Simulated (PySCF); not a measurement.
Cartesian coordinates in Å; atom numbers follow the order of the lines, from 1:
```xyz
24

C    -1.693   -1.033   -0.894
C    -1.113    0.164   -0.128
C    -1.318    1.450   -0.942
C    -1.882    0.305    1.189
C     0.377   -0.056    0.086
C     0.958   -0.117    1.347
C     2.320   -0.317    1.499
C     3.136   -0.460    0.393
C     2.573   -0.402   -0.870
C     1.214   -0.202   -1.018
H    -1.239   -1.132   -1.876
H    -1.516   -1.954   -0.343
H    -2.766   -0.909   -1.027
H    -0.874    2.298   -0.424
H    -2.380    1.644   -1.076
H    -0.860    1.374   -1.924
H    -2.938    0.460    0.979
H    -1.524    1.159    1.761
H    -1.789   -0.594    1.794
H     0.356   -0.010    2.235
H     2.744   -0.360    2.493
H     4.199   -0.615    0.512
H     3.197   -0.512   -1.746
H     0.804   -0.162   -2.016
```

No relativistic terms, isolated molecule, single conformer, averaged over atoms made equivalent by symmetry, fast rotation or ring inversion. Shielding tensors at PBE0/pcSseg-1 (GIAO); geometry: GFN2-xTB; PySCF 2.14.

Predict the 2D correlation tables (HSQC, COSY, HMBC).

Answers



HSQC (one-bond C–H):
```csv
δH,δC
7.66 (H20/H24),130.7 (C6/C10)
7.63 (H21/H23),133.7 (C7/C9)
7.50 (H22),131.1 (C8)
1.34 (H11/H12/H13/H14/H15/H16/H17/H18/H19),33.3 (C1/C3/C4)
```

COSY cross peaks (H two or three bonds apart, from the bond graph; peaks can be absent where the dihedral angle is near 90°):
```csv
δH,δH
7.66 (H20/H24),7.63 (H21/H23)
7.63 (H21/H23),7.50 (H22)
```

HMBC (two and three bonds, from the bond graph):
```csv
δH,δC
7.66 (H20/H24),"156.4 (C5), 133.7 (C7/C9), 131.1 (C8), 130.7 (C6/C10), 36.5 (C2)"
7.63 (H21/H23),"156.4 (C5), 133.7 (C7/C9), 131.1 (C8), 130.7 (C6/C10)"
7.50 (H22),"133.7 (C7/C9), 130.7 (C6/C10)"
1.34 (H11/H12/H13/H14/H15/H16/H17/H18/H19),"156.4 (C5), 36.5 (C2), 33.3 (C1/C3/C4)"
```

Referencing at the same level of theory: TMS for 1H (σ = 31.72 ppm), 13C (σ = 186.93 ppm).

Short H···H contacts in this conformer between protons four or more bonds apart (candidates for NOE cross peaks, intensity ∝ r⁻⁶): H18···H20 2.26 Å.

Shifts are as computed. Against solution values, carbons near 30 ppm lie about +3 ppm off and those near 130 ppm about +5 ppm. Of 1211 compounds with measured shifts, 218 miss one by over three times the rms of a fit or turn the order of signals round; such compounds aren't used in these exercises.

The PBE0/pcSseg-1 NMR shielding run behind this (24 atoms in its input) needed 1.7 min (wall time) on one thread (processor not recorded).
